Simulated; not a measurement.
`C[SiH2][O][GeH2][CH3]`, charge 0, multiplicity 1.

(1) Give a relaxed structure at PBE0-D4/def2-TZVP (the Gaussian-basis code of the program). (Estimate.)

## Answers

(1) The program gave:
Z-matrix (Å, degrees):
```
C
Si 1 1.863
H 1 1.094 2 110.5
H 1 1.093 2 111.1 3 119.8
H 1 1.093 2 110.8 3 -119.8
O 2 1.635 1 111.7 3 178.6
H 2 1.488 1 110.0 3 58.9
H 2 1.496 1 109.0 3 -59.7
Ge 6 1.781 2 132.8 1 89.4
C 9 1.941 6 107.9 2 88.4
H 9 1.544 6 108.0 2 -32.7
H 9 1.537 6 105.3 2 -151.0
H 10 1.092 9 110.5 6 177.9
H 10 1.091 9 109.9 6 -62.0
H 10 1.091 9 109.8 6 57.8
```
This is one stationary point; other conformers may exist.

Wall time of a run on this molecule (15 atoms): PBE0-D4/def2-TZVP relaxation, 1.9 min. It ran on one NVIDIA H100 GPU, with 2 threads of AMD EPYC 7R13. The host and GPU were shared with other jobs. The program was a development build.
